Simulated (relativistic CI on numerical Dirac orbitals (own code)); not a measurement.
**Inner-shell lines of Ra56+**

Calculated at this level of theory: Dirac-Coulomb-Breit CI, separate exchange-only KLI orbitals for each configuration, model QED, unscaled Slater integrals (own radial code, finite nucleus).

Configurations in the expansion (outside the closed core 1s2 2s2 3s2 3p6 3d10): 2p⁶4s²4p², 2p⁵4s²4p²4d, 2p⁵4s²4p²5s, 2p⁵4s²4p²5d, 2p⁵4s4p³5s, 2p⁶4s4p³. Levels of other configurations are missing.

The table holds the strongest lines. The upper levels have an inner-shell vacancy. Auger decay, open to those above the ionisation limit, is not computed, and radiative decays to configurations outside the model are missing too. Absolute energies can be off by a few tenths of a per cent, so close lines can change order. LS names give the leading component, which can be well under half, for lower levels too. Brackets number the levels in order of energy.

```csv
E (eV),Upper,Lower,A (s⁻¹),gA (s⁻¹)
15466.6,2p⁵4s²4p²4d ³D°3 [64],2p⁶4s²4p² ¹D2 [3],2.22e+14,1.55e+15
15467.4,2p⁵4s²4p²4d ³D°3 [104],2p⁶4s²4p² ³P2 [6],1.14e+15,7.98e+15
15467.9,2p⁵4s²4p²4d ³D°2 [61],2p⁶4s²4p² ³P1 [2],9.21e+14,4.61e+15
15468.4,2p⁵4s²4p²4d ³D°3 [66],2p⁶4s²4p² ¹D2 [3],6.68e+14,4.67e+15
15469.1,2p⁵4s²4p²4d ³D°1 [23],2p⁶4s²4p² ³P0 [1],1.30e+15,3.89e+15
15474.9,2p⁵4s²4p²4d ³P°2 [108],2p⁶4s²4p² ³P2 [6],5.28e+14,2.64e+15
15476.5,2p⁵4s²4p²4d ¹F°3 [71],2p⁶4s²4p² ¹D2 [3],3.39e+14,2.37e+15
15478.4,2p⁵4s²4p²4d ¹D°2 [74],2p⁶4s²4p² ¹D2 [3],9.92e+14,4.96e+15
15479.2,2p⁵4s²4p²4d ³D°1 [68],2p⁶4s²4p² ³P1 [2],6.76e+14,2.03e+15
15479.9,2p⁵4s²4p²4d ³P°1 [75],2p⁶4s²4p² ¹D2 [3],9.92e+14,2.98e+15
15484.8,2p⁵4s²4p²4d ¹P°1 [112],2p⁶4s²4p² ³P2 [6],5.60e+14,1.68e+15
15490.7,2p⁵4s²4p²4d ¹P°1 [114],2p⁶4s²4p² ³P2 [6],4.87e+14,1.46e+15
15491.3,2p⁵4s²4p²4d ³P°2 [115],2p⁶4s²4p² ³P2 [6],4.79e+14,2.40e+15
16694.0,2p⁵4s²4p²5d ³D°1 [141],2p⁶4s²4p² ³P0 [1],6.06e+14,1.82e+15
16698.3,2p⁵4s²4p²5d ¹D°2 [213],2p⁶4s²4p² ¹D2 [3],4.00e+14,2.00e+15
16699.0,2p⁵4s²4p²5d ³D°1 [202],2p⁶4s²4p² ³P1 [2],5.86e+14,1.76e+15
16699.0,2p⁵4s²4p²5d ³D°2 [203],2p⁶4s²4p² ³P1 [2],4.90e+14,2.45e+15
16699.9,2p⁵4s²4p²5d ¹F°3 [214],2p⁶4s²4p² ¹D2 [3],2.72e+14,1.91e+15
16700.4,2p⁵4s²4p²5d ¹P°1 [217],2p⁶4s²4p² ¹D2 [3],5.85e+14,1.76e+15
16702.6,2p⁵4s²4p²5d ³D°3 [287],2p⁶4s²4p² ³P2 [6],3.15e+14,2.20e+15
16704.4,2p⁵4s²4p²5d ³P°2 [288],2p⁶4s²4p² ³P2 [6],4.82e+14,2.41e+15
16705.3,2p⁵4s²4p²5d ³S°1 [289],2p⁶4s²4p² ³P2 [6],5.70e+14,1.71e+15
18455.3,2p⁵4s²4p²4d ³D°2 [321],2p⁶4s²4p² ¹D2 [3],3.64e+14,1.82e+15
18457.8,2p⁵4s²4p²4d ³D°1 [313],2p⁶4s²4p² ³P0 [1],9.02e+14,2.71e+15
18459.0,2p⁵4s²4p²4d ³D°1 [320],2p⁶4s²4p² ³P1 [2],8.29e+14,2.49e+15
18460.4,2p⁵4s²4p²4d ¹F°3 [323],2p⁶4s²4p² ¹D2 [3],8.47e+14,5.93e+15
18461.2,2p⁵4s²4p²4d ³D°2 [321],2p⁶4s²4p² ³P1 [2],5.19e+14,2.59e+15
18471.1,2p⁵4s²4p²4d ³D°1 [351],2p⁶4s²4p² ³P2 [6],7.76e+14,2.33e+15
18471.2,2p⁵4s²4p²4d ³P°2 [352],2p⁶4s²4p² ³P2 [6],7.76e+14,3.88e+15
18473.9,2p⁵4s²4p²4d ³P°1 [325],2p⁶4s²4p² ¹D2 [3],8.45e+14,2.53e+15
18475.8,2p⁵4s²4p²4d ³D°3 [353],2p⁶4s²4p² ³P2 [6],8.67e+14,6.07e+15
19723.7,2p⁵4s²4p²5d ³F°2 [404],2p⁶4s²4p² ¹D2 [3],2.97e+14,1.49e+15
19725.6,2p⁵4s²4p²5d ³D°2 [400],2p⁶4s²4p² ³P1 [2],3.46e+14,1.73e+15
19731.1,2p⁵4s²4p²5d ³P°2 [453],2p⁶4s²4p² ³P2 [6],3.99e+14,1.99e+15
19731.8,2p⁵4s²4p²5d ³D°3 [455],2p⁶4s²4p² ³P2 [6],4.17e+14,2.92e+15
```

The run behind this took 1.9 s on one thread (processor not recorded).
